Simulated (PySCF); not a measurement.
A mixed set of molecules. Computed, not measured: TDDFT wB97X-D/def2-SVPD, vertical, gas phase, core orbitals frozen in the response (PySCF 2.14.0, density-fitted response routines). Geometries: GFN2-xTB; one conformer of each isolated species. Triplets are in the Tamm–Dancoff approximation. 'Strongest' means the level of largest summed f among the lowest 8 singlets; it needn't be the same kind of state in each. Ions are computed without counter-ions or solvent.

Question: Rank by computed HOMO energy, lowest first.
A. `CN(C)C1=COC=P1`
B. `O[SiH](O)[SiH]1CC1`
C. `C=C[C@@H](C#N)[Si@@H](C)P`
D. `C/N=C/C#C[Si@@H](C)P`
E. `C=CCC#N`
F. `C[S+](C)(C)=O`
G. `C(PC(=O)C)=C`
H. `N#CC[C@@H]1C[C@@H]1[SiH2]P`

Answer: F (-16.14 eV), E (-10.22 eV), H (-9.52 eV), C (-9.30 eV), D (-8.92 eV), B (-8.63 eV), G (-8.46 eV), A (-7.57 eV).

| SMILES | HOMO (eV) | first f ≥ 0.01 (nm) | strongest (eV) | gap (eV) | LUMO (eV) | S1 mainly |
| --- | --- | --- | --- | --- | --- | --- |
| C[S+](C)(C)=O | -16.14 | 139 | 9.24 | 13.24 | -2.90 | H-1/H→L (≥81%) |
| C=CCC#N | -10.22 | 162 | 7.63 | 11.61 | 1.39 | H→L (90%) |
| N#CC[C@@H]1C[C@@H]1[SiH2]P | -9.52 | 188 | 7.21 | 11.20 | 1.68 | H→L+2 (57%) |
| C=C[C@@H](C#N)[Si@@H](C)P | -9.30 | 199 | 7.19 | 10.47 | 1.17 | H→L (80%) |
| C/N=C/C#C[Si@@H](C)P | -8.92 | 236 | 5.26 | 9.07 | 0.15 | H-1→L (92%) |
| O[SiH](O)[SiH]1CC1 | -8.63 | 209 | 5.94 | 9.88 | 1.25 | H→L+1 (76%) |
| C=CPC(C)=O | -8.46 | 219 | 5.66 | 9.32 | 0.86 | H→L (76%) |
| CN(C)c1cocp1 | -7.57 | 277 | 6.26 | 8.54 | 0.97 | H→L (98%) |

H and L stand for HOMO and LUMO. A slash joins orbitals within 0.01 eV of each other, whose weights are summed (≥ marks a lower bound).

Time and hardware: 8 timed runs behind this (TDDFT wB97X-D/def2-SVPD; inputs of 10 to 18 atoms) took 9.2 s to 3.2 min of wall time each (median 55 s), on one thread of various Arm Neoverse and Intel Xeon processors (where recorded). Some hosts were shared with other jobs, which can slow a run.
